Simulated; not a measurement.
Geometry (Å), basis def2-TZVPPD:
```xyz
1

Cr     0.00000     0.00000     0.00000
```

Output of a run of the program:

```
Functional definition: HF
integrals: 0.01 GiB planned
264 factors; integrals over basis functions are off by at most 2.9e-1 eV
225 factors; integrals over basis functions are off by at most 1.4e2 eV
mean field: 0.09 GiB planned
mean field evaluation 1: about -28377.7516 eV, gradient 5.7e1 eV
mean field evaluation 2: about -28381.2522 eV, gradient 4.1e1 eV
mean field evaluation 4: about -28384.6672 eV, gradient 1.2e-1 eV
mean field evaluation 8: about -28383.5569 eV, gradient 2.5e0 eV
mean field evaluation 16: about -28383.6361 eV, gradient 7.5e-1 eV
mean field evaluation 32: about -28379.4878 eV, gradient 8.3e-1 eV
mean field evaluation 64: about -28384.6672 eV, gradient 2.2e-5 eV
mean field evaluation 96: about -28384.6553 eV, gradient 1.7e0 eV
mean field -28384.66724773 eV, -1043.1172815357 hartree, gradient 2.0e-6 eV, S^2 8.750095; 9 other end points of the search recorded, 0 dependent functions left out
9 core orbitals not correlated
reference -28384.66724773 eV, -1043.1172815357 hartree; 5, 0 occupied and 53, 58 virtual orbitals, 225 factors
second order -2.00484059 eV of doubles, -0.00000000 eV of singles
Total energy: -28386.67208833 eV, -1043.1909580686 hartree
```

Problem. Write an input that produces this run.

Solution. This is not unique; one that fits is 
Input:
```yaml
crystal:
  periodic: [false, false, false]
  atoms:
    - {symbol: Cr, position_ang: [0.00000000, 0.00000000, 0.00000000]}
basis:
  gaussian:
    orbitals: def2-TZVPPD.json
    fitting: {mean_field: def2-universal-jkfit, correlation: def2-TZVPPD-RIFIT.json}
total_charge: 1
magnetization: {spin_polarized: true, initial_magnetization: 5}
correlation: {method: mp2, electrons: outside_noble_gas}
scf: {lower_state_search: full}
```
A basis named .json is the Basis Set Exchange file of that set.
